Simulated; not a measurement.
`CN[SiH2]NC` and `CN[SiH2]F` differ in one atom or group.

PBE0-D4/def2-TZVP geometries, multiplicity 1. Each molecule was computed in one conformer, which needn't be the lowest.

```
                                          property  `CN[SiH2]NC`
              HOMO–LUMO gap (PBE0/def2-TZVPP) / eV          7.64
                HOMO energy (PBE0/def2-TZVPP) / eV         -6.59
                 HOMO energy (PBE/def2-TZVPP) / eV         -5.25
           HOMO–LUMO gap (ωB97M-V/def2-TZVPP) / eV         11.43
               HOMO energy (B3LYP/def2-TZVPP) / eV         -6.38
size of the dipole moment (ωB97M-V/def2-TZVPP) / D          1.04
```

Task: What does the change do to each property? (Best estimate.)

Result: the program gave:
```
                                          property  `CN[SiH2]F`  shift
              HOMO–LUMO gap (PBE0/def2-TZVPP) / eV         8.07   0.43
                HOMO energy (PBE0/def2-TZVPP) / eV        -7.36  -0.77
                 HOMO energy (PBE/def2-TZVPP) / eV        -5.97  -0.72
           HOMO–LUMO gap (ωB97M-V/def2-TZVPP) / eV        11.93   0.50
               HOMO energy (B3LYP/def2-TZVPP) / eV        -7.13  -0.75
size of the dipole moment (ωB97M-V/def2-TZVPP) / D         2.11   1.07
```

With PBE0 the HOMO falls by 0.77 eV and the LUMO falls by 0.34 eV, so the gap widens by about 0.43 eV. PBE moves the HOMO by -0.72 eV and ωB97M-V by -0.80 eV. Dipoles are sizes alone; their direction can turn.

B3LYP here is the variant with VWN-RPA as its local correlation; programs differ in this.

Positive LUMOs are unbound, so they and the gaps depend on the basis.

Wall times of runs on species here (10 to 15 atoms): PBE0-D4/def2-TZVPP single point (2 runs), 3.2 to 4.3 s each on 2 to 4 threads; B97M-V/def2-TZVPP single point, 9 s on 2 threads; wB97M-V/def2-TZVPP single point (2 runs), 13 to 16 s each on 2 to 4 threads; PBE0-D4/def2-TZVP relaxation (2 runs), 42 to 44 s each on 2 to 4 threads; PBE0-D4/def2-TZVP vibrational analysis, 3.2 min on 2 threads. They ran on AMD EPYC 7R13 or Arm Neoverse V1. The hosts were shared, so the times are rough. The program was a development build.
